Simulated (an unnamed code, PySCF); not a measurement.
Molecule: KCl, net charge 0, singlet state. 
Coordinates optimised at B3LYP-D3(BJ)/def2-TZVP (unnamed code):
SMILES: [Cl-].[K+]
```xyz
2

K      0.0000     0.0000    -1.2757
Cl     0.0000     0.0000     1.4258
```

Wanted: vertical ionisation energy (to the doublet state of charge +1; each state is the SCF solution reached for its spin), in eV. Valence correlation only, unless marked. Open shells are spin-unrestricted. Spin-orbit coupling is left out. The frozen core is the preceding noble-gas configuration, with the filled d and f shells of earlier blocks. The outer core of K, Ca and their heavier congeners is not correlated, a term that matters for these elements. No relativistic terms. CBS(X,Y): correlation extrapolated as X^-3; Hartree-Fock from the larger set.

```tsv
level	program	vertical ionisation energy (eV)
SVWN5/def2-TZVPD	unnamed code	9.08
PBE/def2-TZVPD	unnamed code	8.77
PBE0/def2-TZVPD	unnamed code	8.69
CAM-B3LYP/def2-TZVPD	unnamed code	8.74
CCSD/def2-SVPD	unnamed code	8.37
CCSD/def2-QZVPPD	unnamed code	8.54
CCSD/CBS(def2-TZVPPD,def2-QZVPPD)	unnamed code	8.63
CCSD(T)/def2-SVPD	unnamed code	8.42
CCSD(T)/def2-QZVPPD	unnamed code	8.63
```

For comparison, minus the highest occupied orbital energy (PySCF): 9.11 eV at HF/def2-TZVPD, 5.00 eV at r2SCAN/def2-TZVPD, 6.72 eV at MN15/def2-TZVPD.
